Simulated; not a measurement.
Calculated with an electronic-structure code (gas phase, PBE0-D4/def2-TZVP geometries, no zero-point term in ΔE). CBS: MP2 limit from def2 TZ/QZ plus the TZ coupled-cluster correction, frozen cores. DFT in def2-TZVPP. B3LYP here is the variant with VWN-RPA as its local correlation; programs differ in this. One conformer a species, not always the lowest.

`CBO[SiH2]F` + `N[SiH](Cl)Cl` → `BO[SiH2]F` + `C[Si](N)(Cl)Cl`  (redistribution)

| level | ΔE (kJ/mol) | difference from CCSD(T)/CBS |
| --- | --- | --- |
| PBE-D4 | 2.3 | 3.4 |
| r2SCAN-D4 | 1.6 | 2.7 |
| PBE0-D4 | 1.3 | 2.4 |
| B3LYP-D4 | -0.3 | 0.8 |
| ωB97X-V | -0.2 | 0.9 |
| ωB97M-V | -1.0 | 0.1 |
| B2PLYP | 2.0 | 3.1 |
| PBE | 6.0 | 7.1 |
| r2SCAN | 2.5 | 3.6 |
| PBE0 | 4.5 | 5.6 |
| B3LYP | 5.6 | 6.7 |
| HF/def2-TZVPP | 3.4 | 4.5 |
| MP2/def2-TZVPP | -3.4 | -2.3 |
| SCS-MP2/def2-TZVPP | -2.1 | -1.0 |
| CCSD/def2-TZVPP | 0.3 | 1.4 |
| CCSD(T)/def2-TZVPP | -0.7 | 0.4 |
| HF/def2-QZVPP | 3.6 | 4.7 |
| MP2/def2-QZVPP | -3.6 | -2.5 |
| SCS-MP2/def2-QZVPP | -2.2 | -1.1 |
| HF/CBS(def2) | 3.6 | 4.7 |
| MP2/CBS(def2) | -3.8 | -2.7 |
| CCSD/CBS(def2) | -0.1 | 1.0 |
| CCSD(T)/CBS | -1.1 | 0 |

Largest T1 diagnostic among the species: 0.013.

The D4 term adds −5.9 kJ/mol with B3LYP and −3.2 kJ/mol with PBE0; it sums over pairs of atoms, weighted by their polarisabilities, and B3LYP, whose exchange is more repulsive, gets the larger term. In def2-TZVPP, CCSD(T) changes the Hartree–Fock value by −4.1 kJ/mol (the triples alone add −1.0 kJ/mol) and MP2 changes it by −6.8 kJ/mol.

CCSD(T)/CBS has its own doubt, a few kJ/mol and more with outer-core shells, so smaller differences from it don't rank the levels.

Wall-clock times of runs on species here (7 to 11 atoms): PBE-D4/def2-TZVPP single point (4 runs), 2.3 to 3 s each on 2 to 4 threads; CCSD(T)/def2-TZVPP single point (4 runs), 4.2 s to 3.1 min each on 2 to 4 threads, plus one NVIDIA H100 GPU for one of the runs. They ran on AMD EPYC 7R13 or Arm Neoverse V1. The hosts and some GPUs were shared, and the program was a development build.
